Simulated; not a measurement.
Reactions of BGeH5O3 (`OB(O)[O][GeH3]`).

Computed with an electronic-structure code on PBE0-D4/def2-TZVP structures; ΔE is electronic, products minus reactants. CBS: MP2 limit from def2 TZ/QZ plus the TZ coupled-cluster correction, frozen cores. This one scheme is used for every species. Functionals use def2-TZVPP. def2 core potentials past Kr. For Ge, Se, Te outer-core shells are correlated without core-valence functions, which leaves a few kJ/mol of doubt a bond. Scalar relativity is left out up to krypton. Each species was taken in one conformer, which may not be the lowest.

```tsv
reaction	B2PLYP (kcal/mol)	r2SCAN-D4 (kcal/mol)	ωB97X-V (kcal/mol)	HF/CBS(def2) (kcal/mol)	CCSD(T)/CBS(def2) (kcal/mol)
`OB(O)[O][GeH3]` + `[CH3][Al]([OH])[F]` → `[CH3][Al]([F])[O][GeH3]` + `OB(O)O`	-1.8	-1.6	-1.5	-3.2	-1.4
`OB(O)[O][GeH3]` + `FC(F)(F)[TeH]` → `OB(O)[Te]C(F)(F)F` + `[OH][GeH3]`	21.1	20.1	20.6	27.4	19.8
`OB(O)[O][GeH3]` + `NCS` → `NC[S][GeH3]` + `OB(O)O`	-5.4	-7.2	-5.8	-2.1	-6.6
`OB(O)[O][GeH3]` + `C=C=C` → `C=C=[CH][GeH3]` + `OB(O)O`	7.6	6.8	7.9	10.8	6.7
`OB(O)[O][GeH3]` + HCl → `OB(O)Cl` + `[OH][GeH3]`	11.8	11.1	11.7	14.4	12.3
`OB(O)[O][GeH3]` + `CC[TeH]` → `CC[Te]B(O)O` + `[OH][GeH3]`	23.6	22.3	23.1	30.5	21.9
`OB(O)[O][GeH3]` + `OB(O)O` → `OB(O)OB(O)O` + `[OH][GeH3]`	4.9	4.5	4.9	5.9	4.8
`OB(O)[O][GeH3]` + `[SiH3]N[SiH3]` → `[SiH3][N]([SiH3])[GeH3]` + `OB(O)O`	5.1	4.1	4.5	7.6	2.9
`OB(O)[O][GeH3]` + `C[SeH]` → `C[Se]B(O)O` + `[OH][GeH3]`	19.6	18.5	19.3	24.8	18.4
`OB(O)[O][GeH3]` + `O=CO` → `O=[C](O)[GeH3]` + `OB(O)O`	12.2	11.1	12.1	16.7	11.5
```

Largest T1 diagnostic: 0.016, for `O=CO`.

Wall times of runs on species here (2 to 13 atoms): PBE0-D4/def2-TZVPP single point (22 runs), 0.2 to 10 s each on 2 to 4 threads, plus one NVIDIA H100 GPU for 2 of the runs; PBE0-D4/def2-TZVP vibrational analysis (16 runs), 1.5 s to 4 min each on 2 to 4 threads. They ran on various AMD EPYC, Arm Neoverse and Intel Xeon processors (where recorded). Some hosts and some GPUs were shared, and the program was a development build.
